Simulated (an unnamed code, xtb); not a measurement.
# C3H12B2NP: 8 structures ranked

8 gas-phase structures of C3H12B2NP, from a drawn sample of its isomers (lower ones may exist). Each was relaxed with GFN2-xTB; where two conformers were screened, the lower at r2SCAN-D4/def2-SVP is listed:

A. `CN(C)BCBP`, a singlet
B. `BPB(N)CCC`, a singlet
C. `CNBCCBP`, a singlet
D. `BNB(P)C(C)C`, a singlet
E. `CCB(C)PBN`, a singlet
F. `CBNCB(C)P`, a singlet
G. `BPB(N)C(C)C`, a singlet
H. `BCB(P)N(C)C`, a singlet

Problem. Estimate their order in r2SCAN-D4/def2-SVP energy at these geometries, lowest first.

Solution. Calculated order at r2SCAN-D4/def2-SVP: E (0.0), D (0.0), B (11.3), G (12.1), F (12.3), A (25.2), C (28.0), H (31.3) kcal/mol. Less than 1 kcal/mol parts E and D; B and G; G and F, so the order within those pairs means little. CCSD(T)/def2-SVP + ΔMP2/def2-TZVPP after further relaxation puts D lowest instead.

Energies above the lowest of each column, in kcal/mol; the last columns are at PBE-D3(BJ)/def2-SVP geometries and were run for some of them only (a dash: not run or not comparable):

| structure | GFN2-xTB | HF/STO-3G | r2SCAN-D4/def2-SVP | PBE-D3(BJ)/def2-SVP | CCSD(T)/def2-SVP + ΔMP2/def2-TZVPP |
| --- | --- | --- | --- | --- | --- |
| E | 21.9 | 12.3 | 0.0 | 0.0 | 2.9 |
| D | 0.0 | 0.0 | 0.0 | 0.1 | 0.0 |
| B | 18.1 | 22.4 | 11.3 | 10.4 | 12.9 |
| G | 18.8 | 24.1 | 12.1 | 11.4 | 13.4 |
| F | 25.2 | 19.2 | 12.3 | 11.7 | 15.5 |
| A | 19.4 | 28.9 | 25.2 | – | – |
| C | 25.9 | 32.2 | 28.0 | – | – |
| H | 22.0 | 35.0 | 31.3 | – | – |

Every level run on D puts it lowest or level with the lowest. CCSD(T)/def2-SVP + ΔMP2/def2-TZVPP orders those it was run on as D (0.0), E (2.9), B (12.9), G (13.4), F (15.5) kcal/mol. Less than 1 kcal/mol parts B and G, so the order within that pair means little. Flexible structures stand in one conformer each, not always the lowest. Frequencies (GFN2-xTB) were run for B, D, E, F, G alone. ΔMP2 is the change of the MP2 energy from the smaller to the larger basis.

Over these structures GFN2-xTB departs from r2SCAN-D4/def2-SVP by 8.2 kcal/mol on average once a common shift is removed. The r2SCAN-D4/def2-SVP energy: about 2.3 s on a shared host (unnamed code).

Hardware used for the timed runs behind this: 4 threads of Arm Neoverse V1. The machines were shared, and the unnamed code was a development build.
